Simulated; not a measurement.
The numbers below are computed, except where a source is named.
At4+, 81 electrons, occupied as [Hg] 6p1.

Level of theory: Dirac Kohn-Sham, PBE, spin-unpolarised, spherical densities, finite nucleus; open shells are shared between the two j in proportion to 2j + 1; Fermi nuclear charge, rms radius 5.5391 fm (a radial shooting solver on a logarithmic mesh with Libxc functionals).

Energy parts (eV):
total: -623577.26
kinetic: 735170.39
electron-nucleus: -1582302.52
Hartree: 234827.70
exchange-correlation: -11272.83

Orbitals (lengths in bohr, moments of r in powers of bohr; r(max) is where P^2 peaks):
orbital	occ.	eigenvalue (eV)	<r>	<r^4>	r(max)	<r^2>
1s1/2	2	-95714.29	0.01529	2.957e-07	0.009301	0.0003254
2s1/2	2	-17371.88	0.06359	0.00004170	0.05456	0.004856
2p1/2	2	-16716.61	0.05196	0.00002434	0.03964	0.003395
2p3/2	4	-14116.87	0.06126	0.00004101	0.04771	0.004571
3s1/2	2	-4270.087	0.1653	0.001496	0.1536	0.03142
3p1/2	2	-3971.188	0.1559	0.001286	0.1428	0.02844
3p3/2	4	-3385.141	0.1728	0.001886	0.1590	0.03470
3d3/2	4	-2895.249	0.1498	0.001222	0.1231	0.02633
3d5/2	6	-2771.996	0.1548	0.001368	0.1275	0.02801
4s1/2	2	-1038.004	0.3632	0.03196	0.3440	0.1490
4p1/2	2	-906.4494	0.3632	0.03330	0.3409	0.1503
4p3/2	4	-760.0892	0.3982	0.04772	0.3733	0.1802
4d3/2	4	-546.0517	0.4000	0.05333	0.3632	0.1846
4d5/2	6	-518.7513	0.4110	0.05921	0.3728	0.1947
4f5/2	6	-239.8655	0.4148	0.07871	0.3254	0.2043
4f7/2	8	-233.3681	0.4207	0.08314	0.3298	0.2100
5s1/2	2	-227.8694	0.7892	0.6914	0.7372	0.6971
5p1/2	2	-180.7934	0.8341	0.8914	0.7675	0.7826
5p3/2	4	-150.9234	0.9188	1.315	0.8417	0.9494
5d3/2	4	-83.6036	1.089	2.891	0.9482	1.356
5d5/2	6	-79.6094	1.123	3.271	0.9756	1.442
6s1/2	2	-57.7590	1.813	19.00	1.661	3.659
6p1/2	0.333333	-45.4698	2.037	30.86	1.845	4.632
6p3/2	0.666667	-40.8050	2.230	43.85	2.030	5.545
7s1/2	0	-24.5099	3.648	294.4	3.543	14.74
5f5/2	0	-22.5813	2.300	70.78	1.811	6.281
5f7/2	0	-22.4009	2.331	73.90	1.845	6.437

The highest occupied level is 6p3/2 at -40.805 eV. The electron density at the nucleus is 3.504e+06 e/bohr^3.

Cost: the run behind this took 0.26 s of wall time on one thread (processor not recorded).
